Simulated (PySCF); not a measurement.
H3BF3N, charge -1, doublet, at the geometry of the source list (a state made from the parent by changing its charge; the spin is typed, not shown lowest) (in this run its highest filled SCF level lies above zero, so its values depend strongly on the basis, on diffuse functions most of all). Base run: PySCF with M06L/6-31G.

PySCF was given this input:
```python
from pyscf import gto, scf, dft

mol = gto.Mole()
mol.atom = '''
    B    -0.10450000    0.52980000    0.66980000
    F     1.15300000    0.88640000    1.00610000
    F    -0.73210000   -0.22820000    1.59350000
    F    -0.85430000    1.53830000    0.17730000
    N     0.10540000   -0.53430000   -0.67550000
    H    -0.51130000   -0.22850000   -1.42320000
    H    -0.13300000   -1.47620000   -0.37730000
    H     1.07680000   -0.48730000   -0.97070000
'''
mol.basis = '6-31g'
mol.charge = -1
mol.spin = 1
mol.verbose = 5
mol.build()

mf = dft.UKS(mol)
mf.xc = 'm06l'
mf.kernel()
```

Variants of this job, named by their change:

```json
[
 {"change": "base", "ΔE vs base (µEh)": "0.0", "grid points": "100160", "electrons on the grid": "43.00000"},
 {"change": "grids.radi_method = gauss_chebyshev", "ΔE vs base (µEh)": "11.1", "grid points": "98360", "electrons on the grid": "43.00000"},
 {"change": "grids.atom_grid = (75, 302)", "ΔE vs base (µEh)": "0.7", "grid points": "115248", "electrons on the grid": "43.00000"},
 {"change": "grids.becke_scheme = stratmann", "ΔE vs base (µEh)": "-3.1", "grid points": "100160", "electrons on the grid": "43.00001"},
 {"change": "grids.prune = dft.gen_grid.treutler_prune", "ΔE vs base (µEh)": "-3.7", "grid points": "86808", "electrons on the grid": "42.99999"},
 {"change": "grids.atom_grid = (30, 110)", "ΔE vs base (µEh)": "3561", "grid points": "19696", "electrons on the grid": "42.99981"},
 {"change": "grids.level = 7", "ΔE vs base (µEh)": "15.1", "grid points": "588912", "electrons on the grid": "43.00000"},
 {"change": "grids.prune = off", "ΔE vs base (µEh)": "-4.8", "grid points": "158552", "electrons on the grid": "43.00000"},
 {"change": "grids.level = 5", "ΔE vs base (µEh)": "16.5", "grid points": "287528", "electrons on the grid": "43.00000"},
 {"change": "grids.atom_grid = (99, 590)", "ΔE vs base (µEh)": "23.0", "grid points": "257056", "electrons on the grid": "43.00000"},
 {"change": "grids.level = 4", "ΔE vs base (µEh)": "26.4", "grid points": "189616", "electrons on the grid": "43.00000"}
]
```

Open shells are given as the SCF converged; they aren't shown to be the lowest states, and a large step between rows can be another state.
